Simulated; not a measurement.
C₄H₆Br₂HfO₄⁻, that is cis-HfBr2(OAc)2 with one electron more. Charge -1, multiplicity 2. Geometry PBE-D4/def2-SVP, that of the neutral singlet; atoms count from 1.

```xyz
17

Hf   -0.720    0.312   -1.398
Br   -3.120    0.950   -1.823
Br    0.331    0.277   -3.687
O    -1.199   -0.488    0.671
C    -1.041   -1.671    0.227
C    -1.180   -2.884    1.090
O    -0.733   -1.799   -1.030
H    -1.579   -2.616    2.084
H    -0.181   -3.355    1.199
H    -1.833   -3.624    0.586
O    -0.054    2.140   -0.500
C     1.077    1.639   -0.097
C     2.058    2.500    0.632
O     1.299    0.414   -0.362
H     1.550    3.002    1.479
H     2.407    3.299   -0.055
H     2.917    1.904    0.984
```

In the def2 sets Hf takes a core potential; there is no spin–orbit coupling. Single mean-field runs in def2-TZVP are fitted with def2-universal-jkfit. The highest occupied level of the charge -1 doublet lies above zero (up to 1.04 eV). By energy differences its removal costs 0.48 eV (vertical, to the charge 0 singlet, at PBE0-D4/def2-TZVP); self-interaction error and the lack of diffuse functions both raise the level.

Q: Estimate the Mulliken populations from the PBE0/def2-TZVP orbitals of the program.

A: 
```
atom  charge (e)  spin (α − β)  d electrons
 Hf1        1.09          0.73         1.94
 Br2       -0.56          0.01            –
 Br3       -0.56          0.01            –
  O4       -0.46         -0.02            –
  C5        0.46          0.17            –
  C6       -0.38         -0.02            –
  O7       -0.47         -0.03            –
  H8        0.12          0.00            –
  H9        0.12          0.02            –
 H10        0.12          0.01            –
 O11       -0.48         -0.03            –
 C12        0.46          0.17            –
 C13       -0.38         -0.02            –
 O14       -0.46         -0.02            –
 H15        0.12          0.01            –
 H16        0.12          0.02            –
 H17        0.12          0.00            –
```
Mulliken values and Mayer orders depend strongly on the basis.

Q: Where does the spin sit?

A: Summed by element: Hf 0.73, Br 0.02, O -0.10, C 0.30, H 0.06, of 1 unpaired in all. Largest on single atoms: Hf1 0.73, C12 0.17, C5 0.17.

Q: And the Mayer bond orders between bonded heavy atoms (over 0.3)?

A: Hf1–Br2 0.82 (2.52 Å); Hf1–Br3 0.81 (2.52 Å); Hf1–O4 0.50 (2.27 Å); Hf1–O7 0.65 (2.14 Å); Hf1–O11 0.65 (2.14 Å); Hf1–O14 0.50 (2.27 Å); O4–C5 1.47 (1.27 Å); C5–C6 0.99 (1.49 Å); C5–O7 1.32 (1.30 Å); O11–C12 1.32 (1.30 Å); C12–C13 0.99 (1.49 Å); C12–O14 1.47 (1.27 Å).
